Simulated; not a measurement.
Isolated molecules relaxed with PBE0-D4/def2-TZVP; ΔE leaves out vibrations. CBS: MP2 limit from def2 TZ/QZ plus the TZ coupled-cluster correction, frozen cores. DFT in def2-TZVPP. B3LYP here is the variant with VWN-RPA as its local correlation; programs differ in this. For Ge outer-core shells are correlated without core-valence functions, which leaves a few kJ/mol of doubt a bond. Scalar relativity is left out up to krypton. One conformer a species, not always the lowest.

Consider the formal exchange of groups at a Ge–C bond: `C=C=C[CH2][GeH3]` + `C1[SiH2][SiH2]1` → `[GeH3][CH]1[SiH2][SiH2]1` + `C=C=CC`.

```csv
level,ΔE (kcal/mol)
r2SCAN-D4,-5.2
PBE0-D4,-5.4
B3LYP-D4,-5.1
ωB97M-V,-5.5
r2SCAN,-5.1
PBE0,-4.9
HF/def2-TZVPP,-5.7
CCSD/CBS(def2),-6.0
```

(1) What does CCSD(T)/CBS give? (Best estimate.)

Largest T1 diagnostic among the species: 0.013.

Answers

(1) The program gave: -6.1 kcal/mol. The listed levels differ from it by 0.9, 0.7, 1.0, 0.6, 1.0, 1.2, 0.4, 0.1 kcal/mol.

The D4 term adds −0.9 kcal/mol with B3LYP and −0.5 kcal/mol with PBE0; it sums over pairs of atoms, weighted by their polarisabilities, and B3LYP, whose exchange is more repulsive, gets the larger term.

CCSD(T)/CBS has its own doubt, a few kJ/mol and more with outer-core shells, so smaller differences from it don't rank the levels.

Wall-clock times of runs on species here (9 to 13 atoms): PBE0-D4/def2-TZVPP single point (4 runs), 1 to 3.3 s each on 2 to 4 threads, plus one NVIDIA H100 GPU for one of the runs; PBE0-D4/def2-TZVP vibrational analysis (2 runs), 53 to 73 s each on 2 to 4 threads. They ran on various AMD EPYC and Intel Xeon processors. The hosts and some GPUs were shared with other jobs. The program was a development build.
